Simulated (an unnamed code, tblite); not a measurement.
Cost and result up the ladder for B(NHMe2)H3 (C₂H₁₀BN) (14 atoms). Charge 0, multiplicity 1. Geometry: PBE0-D4/def2-SVP.

```xyz
14

B     1.0224    0.2521    1.0905
N    -0.2268   -0.2530    0.1721
C     0.2295   -0.9699   -1.0233
C    -1.1394    0.8463   -0.1594
H    -0.7313   -0.9149    0.7644
H     0.8657   -1.8079   -0.7145
H     0.8365   -0.2825   -1.6274
H    -0.6200   -1.3370   -1.6208
H    -2.0003    0.4909   -0.7476
H    -1.4834    1.3157    0.7700
H    -0.5818    1.5958   -0.7365
H     1.6708   -0.7552    1.3522
H     0.5180    0.7652    2.0835
H     1.6403    1.0543    0.3967
```

The unnamed code on 4 threads of Arm Neoverse V1 on a shared host; xTB runs through tblite on one thread. Times are rough, summed over both states, and most runs start from the orbitals of an earlier one. PBE0-D4/def2-TZVP serves as the yardstick here, not as an exact answer. The other state is a triplet.

The xTB rows come from tblite. HOMO above LUMO, or a gap near zero within one spin, warns that the state may not be the lowest or that an electron is smeared out.

xTB has no spin-polarisation term.

```csv
level,functions,vertical triplet (eV),difference from PBE0-D4/def2-TZVP (eV),remarks
GFN1-xTB,36,8.50,1.26,–
GFN2-xTB,26,10.21,2.97,–
PBE-D4/def2-TZVP,184,6.86,-0.39,gap within one spin near zero (triplet)
r2SCAN-D4/def2-TZVP (with forces),184,7.09,-0.15,–
PBE0-D4/def2-TZVP,184,7.25,0.00,–
```

**Question.** Estimate how long each takes.

**Answer.** PBE-D4/def2-TZVP 4.9 s; PBE0-D4/def2-TZVP 11 s; r2SCAN-D4/def2-TZVP (with forces) 16 s. On shared hardware such times vary by a factor of up to 3.
